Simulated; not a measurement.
The input (input.yaml):

```yaml
crystal:
  periodic: [false, false, false]
  atoms:
    - { symbol: Al, position_ang: [-0.132487, 0.329334, 0.266655] }
    - { symbol: "N", position_ang: [0.123512, 0.521131, 2.2602] }
    - { symbol: H, position_ang: [-0.6931, 0.127195, 2.744054] }
    - { symbol: H, position_ang: [0.958331, -0.009588, 2.538408] }
    - { symbol: O, position_ang: [1.281168, -0.613824, -0.090277] }
    - { symbol: Si, position_ang: [2.054768, -1.463434, -1.275005] }
    - { symbol: H, position_ang: [1.180668, -2.538629, -1.865332] }
    - { symbol: H, position_ang: [2.499726, -0.583934, -2.41204] }
    - { symbol: H, position_ang: [3.274322, -2.127513, -0.697024] }
    - { symbol: O, position_ang: [-1.67177, -0.48784, 0.282508] }
    - { symbol: Si, position_ang: [-2.509938, -1.317639, -0.88097] }
    - { symbol: H, position_ang: [-2.52116, -2.794658, -0.592483] }
    - { symbol: H, position_ang: [-3.940418, -0.858748, -0.932877] }
    - { symbol: H, position_ang: [-1.911432, -1.13535, -2.252722] }
    - { symbol: F, position_ang: [-0.129238, 1.932383, -0.243747] }
    - { symbol: H, position_ang: [0.243151, 1.495813, 2.560847] }
basis:
  gaussian: { orbitals: "6-31G*" }
hamiltonian:
  xc: pbe
  dispersion: d4
phonons: {}
```

Command:

```bash
$ dft run input.yaml --threads 4 --pin off --max-ram 5120MiB --backend cpu --events-out ev --progress --plain --runs-dir out
```

Hardware: 4 threads of Arm Neoverse V2 (shared host).

Task: Roughly how long does this run take, and how much memory?

Result: 110 s, with a peak of 0.21 GiB, for 0 ionic steps.
